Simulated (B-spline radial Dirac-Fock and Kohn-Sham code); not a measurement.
# Compton profile of Hs⁶⁹⁺

System: the Hs⁶⁹⁺ ion, [Kr] 4d3 (predicted ground configuration).

Method: the impulse approximation on configuration-average Dirac-Fock orbitals. Computed with a radial atomic solver. pz is in atomic units of momentum; subshell profiles are per electron, for a selection of subshells; open shells are spread over both j values by their weights.

| pz | J total | J 2s1/2 | J 3p1/2 | J 3d3/2 | J 4d5/2 |
| --- | --- | --- | --- | --- | --- |
| 0 | 1.166 | 0.0205 | 0.0257 | 0.0193 | 0.0400 |
| 0.64 | 1.164 | 0.0205 | 0.0257 | 0.0193 | 0.0400 |
| 0.92 | 1.161 | 0.0205 | 0.0257 | 0.0193 | 0.0400 |
| 1.3 | 1.156 | 0.0205 | 0.0257 | 0.0193 | 0.0400 |
| 1.9 | 1.143 | 0.0204 | 0.0257 | 0.0193 | 0.0400 |
| 2.8 | 1.115 | 0.0202 | 0.0257 | 0.0193 | 0.0400 |
| 4 | 1.061 | 0.0200 | 0.0256 | 0.0193 | 0.0397 |
| 5.9 | 0.9407 | 0.0193 | 0.0252 | 0.0193 | 0.0378 |
| 8.5 | 0.7524 | 0.0180 | 0.0237 | 0.0191 | 0.0303 |
| 12 | 0.5536 | 0.0159 | 0.0199 | 0.0183 | 0.0152 |
| 18 | 0.3597 | 0.0117 | 0.0111 | 0.0146 | 0.00323 |
| 26 | 0.1987 | 0.00657 | 0.00330 | 0.00811 | 0.00255 |
| 37 | 0.09456 | 0.00241 | 0.000965 | 0.00267 | 0.00112 |
| 54 | 0.03736 | 0.000601 | 0.000842 | 0.000432 | 0.000170 |
| 78 | 0.01414 | 0.000460 | 0.000420 | 4.51e-05 | 1.45e-05 |
| 110 | 0.005789 | 0.000359 | 0.000136 | 4.21e-06 | 1.03e-06 |

J(0) = 1.166. The 4p3/2 subshell gives the largest part, 18 %.

Mean momentum ⟨p⟩ by subshell (a.u.): 1s1/2 159, 2s1/2 56.2, 2p1/2 71.7, 2p3/2 50.2, 3s1/2 27.1, 3p1/2 32.0, 3p3/2 25.8, 3d3/2 30.7, 3d5/2 29.2, 4s1/2 16.2, 4p1/2 18.2, 4p3/2 15.8, 4d3/2 17.9, 4d5/2 17.4.
